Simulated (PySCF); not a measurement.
# Spinor energies of No⁸²⁺ (nobelium, charge +82)

Start: [Ar] 3d2; 3d3/2 filled at m_j = +1/2, +3/2. Calculated with PySCF 2.14 in an even-tempered Gaussian basis (14 s from 35 bohr⁻², ratio 2.8; 13 p from 45 bohr⁻², ratio 2.8; 8 d from 45 bohr⁻², ratio 2.8; 3 f from 140 bohr⁻², ratio 3): generalised Hartree-Fock with the X2C-1e Hamiltonian and a Gaussian nucleus; one run each with spin-orbit coupling (SO) switched off, then screened by Boettger's factors.

```
spinor shell  electrons  ε, spin-free (eV)  ε, screened SO (eV)  weight of nominal j (screened SO)  rms radius, screened SO (bohr)
       1s1/2          2          -157665.6            -157506.1                              1.000                          0.0129
       2s1/2          2           -36661.3             -36607.0                              1.000                          0.0522
       2p1/2          2           -30757.1             -35710.2                              1.000                          0.0432
       2p3/2          4           -30757.1             -29138.4                              1.000                          0.0538
       3s1/2          2           -14164.8             -14147.9                              1.000                           0.130
       3p1/2          2           -12478.4             -13796.2                              1.000                           0.122
       3d3/2          2           -11447.3             -11642.3                              1.000                           0.119
```

Where does 3p3/2 lie, and what is the 3p spin-orbit splitting (screened SO)?

At -12029.5 eV, 1766.7 eV above 3p1/2.

| quantity | spin-free | screened SO |
| --- | --- | --- |
| E (hartree) | -28049.02113 | -28233.76495 |
| M_J | 2 | 2 |
| ⟨J²⟩ | 8.000 | 6.001 |
| ⟨L²⟩ | 12.000 | 10.188 |
| ⟨S²⟩ | 2.000 | 1.721 |

Each row is a mean over spinors that exchange with the open shell spreads, by up to 54.461 eV (3p1/2).

Breit and QED terms are absent; they matter most for the inner s and p1/2 levels.

Densities and radii are taken from the X2C orbitals without a picture-change correction, which distorts them close to the nucleus.

Without spin-orbit coupling the j labels of p, d and f shells carry no meaning; the spin-free column gives the mean over the occupied spinors of each nl shell, and its ⟨J²⟩ belongs to a mixture of degenerate components.

Timing: of two timed runs behind this, the shorter took 6.5 s of wall time and the longer 13 s, on one thread of Arm Neoverse V1. The hosts were shared with other jobs. Work shared with other runs, such as the integrals, isn't counted.
